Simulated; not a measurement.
Consider the ligand exchange at the Sn–N bond: `[NH2][Sn][Cl]` + CH₃OH → `C[O][Sn][Cl]` + NH₃.

Calculated with an electronic-structure code (gas phase, PBE0-D4/def2-TZVP geometries, no zero-point term in ΔE). CBS: MP2 limit from def2 TZ/QZ plus the TZ coupled-cluster correction, frozen cores. This one scheme is used for every species. Functionals use def2-TZVPP. def2 core potentials past Kr. For Sn outer-core shells are correlated without core-valence functions, which leaves a few kJ/mol of doubt a bond. Each species was taken in one conformer, which may not be the lowest.

```csv
level,ΔE (kJ/mol)
r2SCAN-D4,-32.1
r2SCAN0,-26.7
HF/def2-TZVPP,-22.1
HF/CBS(def2),-23.4
```

Q: What does CCSD(T)/CBS give? (An estimate is asked.)

A: the program gave: -31.8 kJ/mol. The listed levels differ from it by -0.3, 5.1, 9.7, 8.4 kJ/mol.

Largest T1 diagnostic among the species: 0.017.

From r2SCAN to r2SCAN0 (25 % exact exchange), in def2-TZVPP and without D4, ΔE moves by +4.7 kJ/mol. In def2-TZVPP, CCSD(T) changes the Hartree–Fock value by −6.9 kJ/mol (the triples alone add −2.1 kJ/mol) and MP2 changes it by −8.5 kJ/mol.

CCSD(T)/CBS has its own doubt, a few kJ/mol and more with outer-core shells, so smaller differences from it don't rank the levels.

Wall-clock times of runs on species here (4 to 7 atoms): PBE0-D4/def2-TZVPP single point (4 runs), 0.46 to 2 s each; PBE0-D4/def2-TZVP vibrational analysis (4 runs), 7.5 to 77 s each. They ran on 2 to 4 threads of various AMD EPYC, Arm Neoverse and Intel Xeon processors (where recorded). Some hosts were shared, so the times are rough. The program was a development build.
